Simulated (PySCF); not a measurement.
# A series of derivatives of O=CCO[SiH3]

Parent skeleton `[O:1]=[CH:2][CH2:3][O:4][SiH3:5]`; one hydrogen on atom 2 is replaced by X. Hydrogens on one atom are averaged.

One averaged value for each set of equivalent atoms, single conformer, in vacuum, relativity neglected. Coordinates at the GFN2-xTB level; GIAO PBE0/pcSseg-1 shieldings; PySCF 2.14.

References, each an isolated molecule treated in the same way: ¹⁷O vs H2O; ¹³C, ²⁹Si, ¹H vs TMS.

Known members:
```tsv
X	O1	C2	C3	O4	Si5	H(C3)	H(Si5)
COCH3	662.3	199.8	72.1	-2.2	-34.6	5.02	4.95
propynyl	665.8	192.7	74.8	9.2	-36.7	4.07	5.01
CH3	657.1	215.9	74.2	10.7	-35.5	4.10	4.96
```

Four more derivatives gave (δ, ppm):
| compound | O1 | C2 | C3 | O4 | Si5 | H(C3) | H(Si5) |
| --- | --- | --- | --- | --- | --- | --- | --- |
| 1 | 579.7 | 221.5 | 72.9 | -3.2 | -42.7 | 4.74 | 5.12 |
| 2 | 640.3 | 202.9 | 72.5 | -1.3 | -34.6 | 5.23 | 4.97 |
| 3 | 417.2 | 169.1 | 71.1 | 12.5 | -36.0 | 4.38 | 4.94 |
| 4 | 494.4 | 171.1 | 71.2 | 10.4 | -34.2 | 4.64 | 5.01 |

Their substituents are CONH2, N-pyrrolyl, NMe2, cPent. Which is which?

Answers

1: X = cPent (O=C(CO[SiH3])C1CCCC1); 2: X = CONH2 (NC(=O)C(=O)CO[SiH3]); 3: X = NMe2 (CN(C)C(=O)CO[SiH3]); 4: X = N-pyrrolyl (O=C(CO[SiH3])n1cccc1).

Unscaled 17O shifts of doubly bonded oxygen tend to come out too high, by tens of ppm or more. Experimental scales use liquid or dissolved standards, which lie at an offset from isolated H2O (liquid H2O: subtract about 36 ppm).

Time and hardware: 7 timed runs behind this (PBE0/pcSseg-1 NMR shielding; inputs of 14 to 24 atoms) took 40 to 71 s of wall time each (median 53 s), on one thread of Arm Neoverse N1 or Arm Neoverse V1. The hosts were shared, so the times are rough.
